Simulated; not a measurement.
All-electron atom: In4+ in [Kr] 4d9.

Method: Dirac Kohn-Sham, PBEsol, spin-unpolarised, spherical densities, finite nucleus; open shells are shared between the two j in proportion to 2j + 1; Fermi nuclear charge, rms radius 4.6156 fm; computed with a radial shooting solver on a logarithmic mesh with Libxc functionals.

Energy parts (eV):
part                       energy
total                 -159904.398
kinetic                168005.911
electron-nucleus      -385939.761
Hartree                 62268.100
exchange-correlation    -4238.648

Orbitals (lengths in bohr, moments of r in powers of bohr; r(90%) holds 90 % of the orbital's charge):
| orbital | occ. | eigenvalue (eV) | r(90%) | <r^4> | <1/r> | small-component weight |
|---|---|---|---|---|---|---|
| 1s1/2 | 2 | -27769.92 | 0.0534 | 3.723e-06 | 51.84 | 3.23e-02 |
| 2s1/2 | 2 | -4199.122 | 0.199 | 0.0006510 | 11.99 | 6.81e-03 |
| 2p1/2 | 2 | -3919.983 | 0.178 | 0.0004209 | 11.98 | 6.84e-03 |
| 2p3/2 | 4 | -3709.276 | 0.185 | 0.0004914 | 11.19 | 6.54e-03 |
| 3s1/2 | 2 | -836.4073 | 0.513 | 0.02958 | 4.225 | 1.95e-03 |
| 3p1/2 | 2 | -723.7238 | 0.511 | 0.02887 | 4.134 | 1.90e-03 |
| 3p3/2 | 4 | -685.6520 | 0.527 | 0.03262 | 3.941 | 1.82e-03 |
| 3d3/2 | 4 | -486.1419 | 0.509 | 0.02836 | 3.785 | 1.70e-03 |
| 3d5/2 | 6 | -478.3368 | 0.514 | 0.02948 | 3.735 | 1.68e-03 |
| 4s1/2 | 2 | -167.5943 | 1.22 | 0.9640 | 1.653 | 5.22e-04 |
| 4p1/2 | 2 | -130.5413 | 1.31 | 1.276 | 1.538 | 4.65e-04 |
| 4p3/2 | 4 | -123.7421 | 1.35 | 1.448 | 1.476 | 4.41e-04 |
| 4d3/2 | 3.6 | -65.6393 | 1.69 | 3.507 | 1.204 | 3.09e-04 |
| 4d5/2 | 5.4 | -64.6868 | 1.71 | 3.660 | 1.189 | 3.03e-04 |

The highest occupied level is 4d5/2 at -64.687 eV. Summed over all electrons, <r^2> = 22.79 bohr^2, which gives a Langevin (diamagnetic) susceptibility term of -18.1 x 10^-6 cm^3/mol. The density falls to 0.001 e/bohr^3 at r = 2.81 bohr. For comparison, the ionisation energy in NIST's Atomic Spectra Database is 69 eV (semi-empirical). In exact Kohn-Sham theory the highest level is minus the ionisation energy, but local and semilocal functionals leave it too shallow, through self-interaction and a potential that decays too fast; potentials with the right tail come closer. The electron density at the nucleus is 1.745e+05 e/bohr^3.

Beside tabulated values, note that spin-unpolarised runs miss the spin-polarisation part of the exchange energy of open shells.

The run behind this took 0.1 s of wall time on one thread (processor not recorded).
